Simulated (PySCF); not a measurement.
Computed with PBE-D3(BJ)/def2-TZVP // B3LYP-D3(BJ)/def2-SVP (PySCF). Isolated molecules, 0 K electronic values unless said otherwise. One relaxed conformer stands for a flexible species; it need not be the lowest. Excitations are Tamm–Dancoff values on a coarser integration grid. The basis has no diffuse functions, so Rydberg states are missing or too high.

Reference species: [Al(H)3(NH3)] (neutral, multiplicity 1).

```
Property               Result
-------------------  --------
HOMO–LUMO gap         4.96 eV
S1 excitation (TDA)   5.00 eV
HOMO                 -6.15 eV
LUMO                 -1.19 eV
```

After one change: the HOMO–LUMO gap rises by 0.43 eV; the S1 excitation (TDA) goes up by 0.48 eV; the HOMO rises by 0.04 eV; the LUMO increases by 0.47 eV.

### Question
What was changed between the two runs? The new species is one of these.
(A) [Al(H)3(CH3CN)]
(B) [Al(H)3(N(CH3)3)]
(C) [Al(H)3(CH3OH)]
(D) [Al(H)3(O(CH3)2)]

### Answer
D, [Al(H)3(O(CH3)2)]
